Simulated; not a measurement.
Reactions of CH₅FMoN₂O, SMILES `C[O][Mo](=[NH])(=[NH])[F]`.

Program: an electronic-structure code. Geometries: PBE0-D4/def2-TZVP. ΔE: electronic, gas phase. CCSD(T)/CBS is the MP2 limit (def2-TZVPP, def2-QZVPP) plus CCSD(T) − MP2 in def2-TZVPP, frozen cores. This one scheme is used for every species. Elements past krypton have def2 core potentials. For Ge, Mg, Mo, W outer-core shells are correlated without core-valence functions, which leaves a few kJ/mol of doubt a bond. Scalar relativity is left out up to krypton. Each species was taken in one conformer, which may not be the lowest.

**Question.** Order these by ΔE at CCSD(T)/CBS, lowest first. (An estimate is asked.)
A. `C[O][Mo](=[NH])(=[NH])[F]` + `[OH][Ge]([OH])([Cl])[Cl]` → `C[O][Ge]([OH])([Cl])[Cl]` + `[NH]=[Mo](=[NH])([OH])[F]`
B. `C[O][Mo](=[NH])(=[NH])[F]` + NH₃ → `[NH]=[Mo](=[NH])([NH2])[F]` + CH₃OH
C. `C[O][Mo](=[NH])(=[NH])[F]` + CH₄ → `[CH3][Mo](=[NH])(=[NH])[F]` + CH₃OH
D. `C[O][Mo](=[NH])(=[NH])[F]` + HCl → `[NH]=[Mo](=[NH])([F])[Cl]` + CH₃OH
E. `C[O][Mo](=[NH])(=[NH])[F]` + `[F][W]([F])(=[S])=[S]` → `[NH]=[Mo](=[NH])([F])[F]` + `C[O][W]([F])(=[S])=[S]`
F. `C[O][Mo](=[NH])(=[NH])[F]` + `[MgH][SH]` → `C[S][MgH]` + `[NH]=[Mo](=[NH])([OH])[F]`
G. `C[O][Mo](=[NH])(=[NH])[F]` → `C[N]=[Mo]([NH2])(=[O])[F]`

**Answer.** G (-24.3 kcal/mol), D (-8.3 kcal/mol), E (-5.5 kcal/mol), F (-3.3 kcal/mol), A (+1.4 kcal/mol), B (+7.2 kcal/mol), C (+24.3 kcal/mol).

Largest T1 diagnostic: 0.022, for `[F][W]([F])(=[S])=[S]`.

Wall times of runs on species here (2 to 11 atoms): PBE0-D4/def2-TZVPP single point (17 runs), 0.2 to 6.5 s each on 2 to 8 threads, plus one NVIDIA H100 GPU for one of the runs; CCSD(T)/def2-TZVPP single point (17 runs), 0.25 s to 14 min each on 2 to 8 threads, plus one NVIDIA H100 GPU for 2 of the runs. They ran on various AMD EPYC, Arm Neoverse and Intel Xeon processors (where recorded). Some hosts and some GPUs were shared with other jobs. The program was a development build.
